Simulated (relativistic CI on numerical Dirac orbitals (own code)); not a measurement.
# One change at a time: Cf XVIII

Base calculation: Dirac-Coulomb-Breit CI, orbitals from a KLI potential per configuration, a model potential for QED, unscaled Slater integrals.

Configuration list (outside the closed core [Xe] 4f14): 5d10.5f.6s2, 5d10.6s2.6p, 5d10.5f3, 5d10.5f.6s.6p, 5d10.5f2.6s, 5d10.6s.6p2, 5d10.5f2.6p, 5d10.5f.6s.6d, 5d10.6s2.5g, 5d10.6s2.6d, 5d9.5f2.6s2, 5d10.5f.6s.6f, 5d10.5f2.6d, 5d10.6s2.7s, 5d10.5f.6p.6d, 5d10.5f.6s.6g, 5d10.5f2.7s, 5d10.6s2.6f, 5d10.6s2.7p, 5d10.6s.6p.6f, 5d10.5f2.5g, 5d10.6s.6d2, 5d10.5f.6s.7s, 5d10.5f.6p.7s, 5d10.5f2.6f, 5d10.5f.6p2, 5d10.6p3, 5d10.5g.6p2, 5d10.6p2.6d, 5d10.6s.6p.6d, 5d10.6p.6d2, 5d10.5f.6d2, 5d10.5g.6d2, 5d10.6d3, 5d10.6s.6p.7s, 5d10.6p2.7s, 5d10.6p.6d.7s, 5d10.6s.5g.6p, 5d10.5g.6p.6d, 5d10.5f.5g2, 5d10.5g2.6p, 5d10.5g3, 5d10.5g2.6d, 5d10.5f.6f2, 5d10.6p.6f2, 5d10.5g.6f2, 5d10.6d.6f2. Double excitations out of closed p, d and f shells are left out; levels of such configurations are missing from the list, as are those of other unlisted configurations, and high levels can miss mixing partners. Some configurations lack a partner that the ground configuration has and come out too high, among them 5d9.5f2.6s2, 5d10.6s2.6f, 5d10.6s2.7p, 5d10.6s2.7s.

Variants: (1) configuration mixing switched off; (2) one mean potential for all configurations. Shifts of the energy above 5d10.5f.6s2 2F°_5/2, in cm⁻¹, for the lowest level and the first level of each name with at least 55 % of one term (blank where a level changes its place among those of its configuration and J or its character, or is not in the variant):

```csv
Level,Base,Δ(1),Δ(2)
5d10.5f.6s2 2F°_5/2,0,0,0
5d10.5f.6s2 2F°_7/2,20208,-106,+20
5d10.6s2.6p 2P°_1/2,20345,-2476,+1248
5d10.5f2.6s 4H_7/2,196221,-8776,+1043
5d10.5f2.6s 4H_9/2,202126,-8472,+1030
5d10.5f2.6s 4F_3/2,204416,-5825,+942
5d10.5f2.6s 4H_11/2,216230,-8976,+965
5d10.5f2.6s 2H_9/2,228440,-7609,+958
5d10.5f2.6s 4H_13/2,228568,-8994,+920
5d10.5f2.6s 4P_1/2,234569,-3297,+1173
5d10.6s2.6p 2P°_3/2,241778,+164,+1954
5d10.5f2.6s 2H_11/2,244085,-7918,+932
5d10.5f2.6s 4P_3/2,244503,-8525,+943
5d10.5f2.6s 2F_7/2,255337,-7680,+886
5d10.5f2.6s 2I_13/2,255896,-8366,+914
5d10.5f2.6s 2I_11/2,258536,-8152,+895
5d10.5f2.6s 2P_3/2,276727,-7344,+875
5d10.5f2.6s 2S_1/2,310284,,+825
5d10.5f3 4I°_9/2,406146,-7020,+3963
5d10.5f3 4I°_11/2,421617,-7712,+3855
5d10.5f3 4I°_13/2,433420,-7787,+3779
5d10.5f.6s.6p 4D_3/2,434567,-6704,+362
```

At this charge transitions that keep the count of f electrons are usually good to a few per cent. Terms inside the open d or f shell come out 10 to 20 % too wide with unscaled integrals. Levels that differ in their count of f electrons can be misplaced by several ten thousand cm⁻¹, since the correlation energy of f electrons is missing or only estimated; rates across such gaps can be off by orders of magnitude.

Ionisation energy from one configuration of each of the two ions, the ground ones as tabulated or assumed: base 323.386 eV. The NIST ASD value (theoretical) is 334 ± 16 eV.

LS names give the leading component of a level, which can be under half, so a name can repeat, a term be missing and a line seem to break the LS rules.

Time and hardware: 3 timed runs behind this took 2.7 to 6.5 s of wall time each, on one thread of Arm Neoverse V1. The hosts were shared with other jobs.
